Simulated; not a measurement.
Molecule: SnCl₂, net charge 0, triplet state. 
Structure (B3LYP-D3(BJ)/def2-TZVP minimum search):
```
Sn
Cl 1 2.3820
Cl 1 2.3820 2 119.10
```
Charge 0, spin multiplicity 3.

Property: vertical ionisation energy (to the doublet state of charge +1; each state is the SCF solution reached for its spin), in eV. Correlated levels leave the core frozen; radicals and triplets are spin-unrestricted; no spin-orbit term is included. Frozen are the shells of the preceding noble gas and the d and f shells that filled before the atom's block. Past Kr the def2 sets carry scalar-relativistic core potentials. CBS(X,Y): correlation extrapolated as X^-3; Hartree-Fock from the larger set. The bracket is a focal-point correction in the basis named.

```csv
level,program,vertical ionisation energy (eV)
HF/def2-TZVPPD,unnamed code,7.20
HF/def2-QZVPPD,unnamed code,7.18
SVWN5/def2-TZVPD,unnamed code,7.16
r2SCAN/def2-TZVPD,unnamed code,7.29
PBE0/def2-TZVPD,unnamed code,7.27
BHLYP/def2-TZVPD,unnamed code,7.27
wB97M-V/def2-TZVPD,unnamed code,7.29
```

Problem. What does RI-MP2/CBS(def2-TZVPPD,def2-QZVPPD)+[CCSD(T)-MP2]/def2-TZVPPD give?

Solution. 7.32 eV
